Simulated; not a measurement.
Consider the formal hydrolysis of a C–B bond: `FB(F)C(F)(F)F` + H₂O → `OC(F)(F)F` + `FBF`.

Calculated with an electronic-structure code (gas phase, PBE0-D4/def2-TZVP geometries, no zero-point term in ΔE). CCSD(T)/CBS is the MP2 limit (def2-TZVPP, def2-QZVPP) plus CCSD(T) − MP2 in def2-TZVPP, frozen cores. This one scheme is used for every species. Functionals use def2-TZVPP. B3LYP here is the variant with VWN-RPA as its local correlation; programs differ in this. HSE06 is defined as in plane-wave codes. One conformer a species, not always the lowest.

Problem. Is it downhill or uphill in electronic energy at CCSD(T)/CBS, and by how much? (Best estimate.)

Solution. The program gave: Downhill: ΔE = -7.0 kJ/mol.

Problem. What do these levels give: PBE-D4, r2SCAN0-D4, HSE06-D4, BLYP, PBE0, B3LYP, HSE06, LC-ωPBE, CCSD/def2-TZVPP, MP2/def2-QZVPP, SCS-MP2/def2-QZVPP, HF/CBS(def2)? (Best estimate.)

Solution. Computed: PBE-D4 -5.8, r2SCAN0-D4 -19.8, HSE06-D4 -13.7, BLYP -6.2, PBE0 -15.7, B3LYP -12.6, HSE06 -15.6, LC-ωPBE -15.8, CCSD/def2-TZVPP -15.0, MP2/def2-QZVPP -8.6, SCS-MP2/def2-QZVPP -10.1, HF/CBS(def2) -33.3 kJ/mol.

Largest T1 diagnostic among the species: 0.013.

In def2-TZVPP, CCSD(T) changes the Hartree–Fock value by +21.2 kJ/mol (the triples alone add +1.5 kJ/mol) and MP2 changes it by +21.9 kJ/mol. At CCSD(T), def2-SVP lies −30.2 kJ/mol from the extrapolated value and def2-TZVPP −6.5 kJ/mol.

Wall times of runs on species here (3 to 7 atoms): HSE06-D4/def2-TZVPP single point, 0.75 s on 2 threads; CCSD(T)/def2-SVP single point (4 runs), 0.15 to 6.5 s each on 2 to 4 threads; MP2/def2-QZVPP single point (2 runs), 11 to 13 s each on 2 to 4 threads; PBE0-D4/def2-TZVP vibrational analysis (4 runs), 0.8 to 85 s each on 2 to 4 threads. The processor was Arm Neoverse V2 (where recorded). Some hosts were shared, and the program was a development build.
